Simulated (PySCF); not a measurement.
Field gradients from PBE0/pcSseg-1 densities (PySCF, non-relativistic) at GFN2-xTB geometries, isolated species, one conformer each; χzz is the principal value of largest magnitude, with Q(14N) = 0.02044 b, Q(17O) = −0.0256 b, Q(35Cl) = −0.0817 b. GFN2-xTB bond lengths can be off by several hundredths of an ångström, more for odd bonds, and the gradients follow them. These gradients aren't converged with respect to the basis.

Question: These 14N couplings (χzz in MHz, η) are listed in rising order: (-6.064, 0.14); (-5.559, 0.42); (-5.172, 0.31); (-4.945, 0.12); (-4.531, 0.06); (-3.893, 0.26). Assign them to: N4 (pyridine-type nitrogen) in `[N:1]#[C:2][c:3]1[n:4][cH:5][n:6][c:7]([Cl:8])[n:9]1`; N10 (pyridine-type nitrogen) in `[CH3:1][c:2]1[n:3][n:4][c:5]([CH3:6])[c:7]([C:8]#[N:9])[n:10]1`; N7 (pyrrole-type nitrogen) in `[CH3:1][O:2][c:3]1[cH:4][cH:5][n:6][n:7]1[CH:8]1[CH2:9][CH2:10]1`; the nitrile nitrogen of `C=CC[Si@H](Cl)CC#N`; N9 (pyridine-type nitrogen) in `[N:1]#[C:2][c:3]1[cH:4][c:5]([Cl:6])[n:7][n:8][n:9]1`; the amide nitrogen of `C=C(F)CNC(C)=O`.

Answer: -6.064 MHz, η 0.14: N9 (pyridine-type nitrogen) in `[N:1]#[C:2][c:3]1[cH:4][c:5]([Cl:6])[n:7][n:8][n:9]1`; -5.559 MHz, η 0.42: N10 (pyridine-type nitrogen) in `[CH3:1][c:2]1[n:3][n:4][c:5]([CH3:6])[c:7]([C:8]#[N:9])[n:10]1`; -5.172 MHz, η 0.31: N4 (pyridine-type nitrogen) in `[N:1]#[C:2][c:3]1[n:4][cH:5][n:6][c:7]([Cl:8])[n:9]1`; -4.945 MHz, η 0.12: the amide nitrogen of `C=C(F)CNC(C)=O`; -4.531 MHz, η 0.06: the nitrile nitrogen of `C=CC[Si@H](Cl)CC#N`; -3.893 MHz, η 0.26: N7 (pyrrole-type nitrogen) in `[CH3:1][O:2][c:3]1[cH:4][cH:5][n:6][n:7]1[CH:8]1[CH2:9][CH2:10]1`.

Question: Rank these 17O sites by the size of the quadrupole coupling, smallest first.
A. The aryl ether oxygen of `C=CCn1nccc1OC`
B. The amide oxygen of `C=C(F)CNC(C)=O`
C. O8 (sulfonyl oxygen) in `[CH3:1][CH2:2][CH2:3][C@H:4]([CH3:5])[S:6](=[O:7])(=[O:8])[Cl:9]`

Answer: C (7.730 MHz), B (9.704 MHz), A (11.65 MHz).

Question: Rank these 35Cl sites by the size of the quadrupole coupling, smallest first.
A. The chlorine bonded to S of `CCC(C)(C)S(=O)(=O)Cl`
B. The aryl chlorine of `N#Cc1cc(Cl)nnn1`
C. The silicon-bound chlorine of `C=CC[Si@H](Cl)CC#N`

Answer: C (40.18 MHz), A (67.02 MHz), B (77.20 MHz).

All sites together:

```tsv
nucleus	site	Vzz (au)	η	χzz (MHz)
14N	N4 (pyridine-type nitrogen) in [N:1]#[C:2][c:3]1[n:4][cH:5][n:6][c:7]([Cl:8])[n:9]1	-1.077	0.31	-5.172
14N	N10 (pyridine-type nitrogen) in [CH3:1][c:2]1[n:3][n:4][c:5]([CH3:6])[c:7]([C:8]#[N:9])[n:10]1	-1.157	0.42	-5.559
14N	N7 (pyrrole-type nitrogen) in [CH3:1][O:2][c:3]1[cH:4][cH:5][n:6][n:7]1[CH:8]1[CH2:9][CH2:10]1	-0.811	0.26	-3.893
14N	the nitrile nitrogen of C=CC[Si@H](Cl)CC#N	-0.943	0.06	-4.531
14N	N9 (pyridine-type nitrogen) in [N:1]#[C:2][c:3]1[cH:4][c:5]([Cl:6])[n:7][n:8][n:9]1	-1.263	0.14	-6.064
14N	the amide nitrogen of C=C(F)CNC(C)=O	-1.030	0.12	-4.945
17O	O8 (sulfonyl oxygen) in [CH3:1][CH2:2][CH2:3][C@H:4]([CH3:5])[S:6](=[O:7])(=[O:8])[Cl:9]	1.285	0.29	-7.730
17O	the aryl ether oxygen of C=CCn1nccc1OC	1.937	0.82	-11.65
17O	the amide oxygen of C=C(F)CNC(C)=O	-1.613	0.01	9.704
35Cl	the chlorine bonded to S of CCC(C)(C)S(=O)(=O)Cl	3.491	0.08	-67.02
35Cl	the silicon-bound chlorine of C=CC[Si@H](Cl)CC#N	2.093	0.03	-40.18
35Cl	the aryl chlorine of N#Cc1cc(Cl)nnn1	4.022	0.19	-77.20
```

Timing: 9 timed runs behind this (PBE0/pcSseg-1 NMR shielding; inputs of 10 to 20 atoms) took 22 s to 2.3 min of wall time each (median 58 s), on one thread of Arm Neoverse V1 (where recorded). Some hosts were shared with other jobs, which can slow a run.
